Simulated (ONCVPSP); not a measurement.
## Cutoff test, Cf, ONCV

- Element: Cf
- Generator: ONCVPSP 4.0.1
- Type: optimised norm-conserving Vanderbilt (ONCV)
- Functional: PBEsol
- Relativity: scalar-relativistic
- Frozen core: [Xe] 4f14 5d10
- Valence charge: 20
- Reference configuration: 5f10 6s2 6p6 7s1 7p1
- Partial waves: 6s+7s: rc 2.15 bohr, ncon 3, nbas 6, qcut 4.8 1/bohr, 3 projectors, debl 1.3 Ha; 6p+7p: rc 2.40 bohr, ncon 3, nbas 6, qcut 5.5 1/bohr, 2 projectors; d scattering state at 0.32 Ha: rc 2.40 bohr, ncon 4, nbas 7, qcut 3.9 1/bohr, 3 projectors, debl 3 Ha; 5f: rc 1.15 bohr, ncon 4, nbas 9, qcut 10.6 1/bohr, local
- Local potential: the f channel
- Core correction: none

In the d channel the program set the typed energies aside and used 0.050, 3.050, 6.050 Ha.

Task: For each optimised wave give the share of its norm inside rc, the residual kinetic energy above qcut (Ha) and the cutoffs (Ha) for errors of 10, 1, 0.1 and 0.01 mHa per electron.

Result:

| wave | norm inside rc | residual KE | 10 mHa | 1 mHa | 0.1 mHa | 0.01 mHa |
| --- | --- | --- | --- | --- | --- | --- |
| 6s | 0.965 | 3.2e-05 | 3.6 | 8.3 | 10.6 | 22.7 |
| 7s | 0.073 | 4.6e-05 | 2.8 | 8.1 | 10.9 | 22.5 |
| s projector 3 | 0.156 | 3.7e-04 | 7.1 | 10.4 | 15.8 | 28.7 |
| 6p | 0.901 | 1.2e-06 | 4.5 | 5.8 | 10.4 | 12.9 |
| 7p | 0.026 | 2.5e-07 | 2.9 | 4.5 | 6.5 | 11.6 |
| d projector 1 | 0.073 | 1.0e-05 | 3.0 | 4.8 | 6.3 | 7.6 |
| d projector 2 | 0.128 | 5.6e-04 | 6.4 | 7.5 | 21.9 | 38.1 |
| d projector 3 | 0.119 | 2.6e-01 | 10.3 | 14.1 | 26.8 | 41.6 |
| 5f | 0.567 | 3.1e-03 | 50.8 | 102.0 | 252.6 | 317.3 |

The occupied waves need 102 Ha and 253 Ha for 1 and 0.1 mHa. Note: ghosts flagged at negative energy: s at -249.0 eV, p at -70.1 eV; GHOST(+) flagged for d at 203.1 eV, s at 251.8 eV. A true bound ghost makes a file unfit for plane-wave use.

The ONCVPSP run behind this took 6.5 s of wall time on one thread (processor not recorded).
